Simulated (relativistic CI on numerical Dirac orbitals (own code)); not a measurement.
Method of calculation: Dirac-Coulomb-Breit CI, orbitals from a KLI potential per configuration, a model potential for QED, unscaled Slater integrals (own radial code, finite nucleus).

Configurations in the expansion (outside the closed core [Ar] 3d10): 4s2.4p6.4d6, 4s2.4p6.4d5.4f, 4s2.4p5.4d7, 4s.4p6.4d7, 4s2.4p5.4d6.4f, 4s.4p6.4d6.4f, 4s2.4p6.4d5.5s, 4s2.4p6.4d4.4f.5s, 4s2.4p6.4d5.5d, 4s.4p6.4d6.5s, 4s2.4p6.4d5.6s, 4p6.4d8, 4p5.4d9, 4p5.4d8.4f, 4s2.4p6.4d4.5s2, 4s2.4p6.4d3.4f.5s2, 4s2.4p5.4d4.4f.5s2, 4s.4p6.4d4.4f.5s2. Double excitations out of closed p, d and f shells are left out; levels of such configurations are missing from the list, as are those of other unlisted configurations, and high levels can miss mixing partners.

At this charge energies of transitions that change n are usually good to better than 1 %, and those within a shell (Δn = 0) to a few per cent.

Outline of the computed level scheme of Fr XLVI. Lowest level of each configuration: 4s2.4p6.4d6 3F_4 at 0.000 eV; 4s2.4p6.4d5.4f 3H°_4 at 253.349 eV; 4s2.4p5.4d7 5G°_6 at 253.724 eV.

Some strong electric-dipole decays among the lowest 45 levels: 4s2.4p5.4d7 3P°_2 → 4s2.4p6.4d6 3P_2 (3.4e+10 s⁻¹); 4s2.4p5.4d7 3G°_5 → 4s2.4p6.4d6 3F_4 (2.0e+10 s⁻¹); 4s2.4p5.4d7 3D°_3 → 4s2.4p6.4d6 3P_2 (1.1e+10 s⁻¹); 4s2.4p6.4d5.4f 3H°_5 → 4s2.4p6.4d6 3F_4 (6.3e+09 s⁻¹); 4s2.4p5.4d7 3G°_5 → 4s2.4p6.4d6 5D_4 (4.6e+09 s⁻¹).

LS names give the leading component of a level, which can be under half, so a name can repeat, a term be missing and a line seem to break the LS rules.

Timing: the run behind this took 10 s of wall time on one thread of Arm Neoverse V2. The host was shared with other jobs, which can slow a run.
